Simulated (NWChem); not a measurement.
System: BH4SCl; SMILES of its parts ClB.S

The following NWChem deck was run.

```
start job
memory heap 200 mb stack 900 mb global 1100 mb
geometry units angstroms noautoz
  B      0.983435     0.233393     0.000000
  H      1.604560     0.081022    -1.030919
  H      1.604560     0.081022     1.030919
  Cl    -0.184700     1.633907     0.000000
  S     -0.115163    -1.485054     0.000000
  H     -1.009232    -1.208870     0.978620
  H     -1.009232    -1.208870    -0.978620
end
basis spherical
  * library def2-svp
end
dft
  xc xwpbe 1.00 cpbe96 1.0 hfexch 1.00
  cam 0.4 cam_alpha 0.0 cam_beta 1.0
  iterations 150
  vectors input atomic output neutral.movecs
end
task dft energy
charge 1
dft
  odft
  mult 2
  vectors input atomic output cation.movecs
end
task dft energy
```

Parts of the log:

```
             Northwest Computational Chemistry Package (NWChem) 7.3.0
             --------------------------------------------------------

 CS  symmetry detected

                             Geometry "geometry" -> ""
                             -------------------------

 Output coordinates in angstroms (scale by  1.889725989 to convert to a.u.)

  No.       Tag          Charge          X              Y              Z
 ---- ---------------- ---------- -------------- -------------- --------------
    1 B                    5.0000     0.95671496     0.16327740     0.00000000
    2 H                    1.0000     1.57777152     0.01062769    -1.03091900
    3 H                    1.0000     1.57777152     0.01062769     1.03091900
    4 Cl                  17.0000    -0.21079144     1.56431546     0.00000000
    5 S                   16.0000    -0.14265408    -1.55467643     0.00000000
    6 H                    1.0000    -1.03659905    -1.27809124     0.97862000
    7 H                    1.0000    -1.03659905    -1.27809124    -0.97862000

 Effective nuclear repulsion energy (a.u.)     131.0040399216

      Symmetry information
      --------------------

 Group name             Cs
 Group number              2
 Group order               2
 No. of unique centers     5

  pbe96 is a nonlocal functional; adding pw91lda local functional.

                                 NWChem DFT Module
                                 -----------------

 Summary of "ao basis" -> "ao basis" (spherical)
 ------------------------------------------------------------------------------
       Tag                 Description            Shells   Functions and Types
 ---------------- ------------------------------  ------  ---------------------
 B                          def2-svp                 6       14   3s2p1d
 H                          def2-svp                 3        5   2s1p
 Cl                         def2-svp                 8       18   4s3p1d
 S                          def2-svp                 8       18   4s3p1d

      Symmetry analysis of basis
      --------------------------

        a'         46
        a"         24

            General Information
            -------------------
          SCF calculation type: DFT
          Wavefunction type:  closed shell.
          No. of atoms     :     7
          No. of electrons :    42
           Alpha electrons :    21
            Beta electrons :    21
          Charge           :     0
          Spin multiplicity:     1
          Use of symmetry is: on ; symmetry adaption is: on
          Maximum number of iterations: 150
          AO basis - number of functions:    70
                     number of shells:    34
          Convergence on energy requested:  1.00D-06
          Convergence on density requested:  1.00D-05
          Convergence on gradient requested:  5.00D-04

              XC Information
              --------------
                     Hartree-Fock (Exact) Exchange  1.000
                     LC-wPBE(h)Exchange Functional  1.000
            Perdew 1991 LDA Correlation Functional  1.000 local
           PerdewBurkeErnz. Correlation Functional  1.000 non-local

           Range-Separation Parameters
           ---------------------------
           Alpha           :  0.00
           Beta            :  1.00
           Gamma           :  0.40
           Short-Range HF  :     F

             Grid Information
             ----------------
          Grid used for XC integration:  medium
          Radial quadrature: Mura-Knowles
          Angular quadrature: Lebedev.
          Tag              B.-S. Rad. Rad. Pts. Rad. Cut. Ang. Pts.
          ---              ---------- --------- --------- ---------
          B                   0.85       49           8.0       434
          H                   0.35       45          10.0       434
          Cl                  1.00       88           9.0       590
          S                   1.00       88           8.0       590
          Grid pruning is: on
          Number of quadrature shells:   315
          Spatial weights used:  Erf1

      Superposition of Atomic Density Guess
      -------------------------------------

 Sum of atomic energies:        -883.17194834

      Non-variational initial energy
      ------------------------------

 Total energy =    -884.134066
 1-e energy   =   -1479.324209
 2-e energy   =     464.186103
 HOMO         =      -0.338398
 LUMO         =       0.094108

      Symmetry analysis of molecular orbitals - initial
      -------------------------------------------------

  Numbering of irreducible representations:

     1 a'          2 a"

  Orbital symmetries:

     1 a'          2 a'          3 a'          4 a'          5 a'
     6 a"          7 a'          8 a'          9 a"         10 a'
    11 a'         12 a'         13 a'         14 a'         15 a"
    16 a'         17 a'         18 a"         19 a'         20 a"
    21 a'         22 a'         23 a"         24 a'         25 a'
    26 a'         27 a"         28 a'         29 a"         30 a'
    31 a'

   convergence    iter        energy       DeltaE   RMS-Dens  Diis-err
 ---------------- ----- ----------------- --------- --------- ---------
 d= 0,ls=0.0,diis     1   -885.0218349115 -1.02D+03  9.47D-03  4.24D-01
 d= 0,ls=0.0,diis     2   -885.0697289064 -4.79D-02  3.16D-03  3.64D-02
 d= 0,ls=0.0,diis     3   -885.0744431006 -4.71D-03  8.81D-04  4.08D-03
 d= 0,ls=0.0,diis     4   -885.0750709174 -6.28D-04  2.69D-04  1.63D-04
 d= 0,ls=0.0,diis     5   -885.0751092938 -3.84D-05  8.88D-05  1.45D-05
  Resetting Diis
 d= 0,ls=0.0,diis     6   -885.0751131288 -3.84D-06  2.19D-05  4.71D-07
 d= 0,ls=0.0,diis     7   -885.0751132652 -1.36D-07  5.83D-06  3.81D-08

[...]
```

Level: LC-wPBE (HJS exchange hole, range parameter 0.4 per bohr)/def2-SVP, vertical spin-unrestricted ions. Structure relaxed at the PBE0/def2-SVP level.
